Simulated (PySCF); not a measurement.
Cost of one run: excited-state job, `O=CN1[SiH2]N[SiH2]1`.

Method: TDDFT wB97X-D/def2-SVPD, vertical, gas phase, core orbitals frozen in the response (PySCF 2.14.0, density-fitted response routines). Geometry: GFN2-xTB. Work: 8 singlets by full TDDFT, 3 Tamm–Dancoff triplets, polarisability, density fitting. A driver script takes a list of jobs; this job's settings line and coordinates (Å) are shown.

Command:
```bash
OMP_NUM_THREADS=1 python probes_run.py task.json out
```

Input:
```
{"job": {"kind": "uv", "xc": "wB97X-D", "basis": "def2-SVPD", "nstates": 8, "ntriplets": 3}, "charge": 0, "multiplicity": 1}
O      2.570236    -0.064822     1.066507
C      1.661146    -0.752128     0.663598
N      0.507110    -0.282978     0.197461
Si    -0.977358    -0.989826    -0.435625
N     -1.434881     0.678681    -0.576056
Si     0.025506     1.414649     0.049482
H      1.722098    -1.860197     0.650521
H     -0.761223    -1.687736    -1.697245
H     -1.697372    -1.752443     0.576835
H     -2.281322     1.098099    -0.914178
H     -0.137896     2.065669     1.339584
H      0.805155     2.132348    -0.946912
```

Hardware: Arm Neoverse V2, one thread, no GPU (shared host).

Q: How large is the basis?

A: 179 functions for 62 electrons, with 716 fitting functions; the fitted three-index integrals, 716 × 179 × 180/2 numbers of 8 bytes, come to 88 MiB.

Question: Which is nearest to the wall time?
A. 3.4 min
B. 25 min
C. 25 s

Answer: C. The run took 25 s. The SCF took 14 cycles.

The host was shared with other jobs, so the times are rough.

The run converged: HOMO -9.46 eV, LUMO 0.86 eV; lowest singlet 5.55 eV; lowest triplet 5.10 eV (Tamm–Dancoff); mean polarisability 75.9 au.
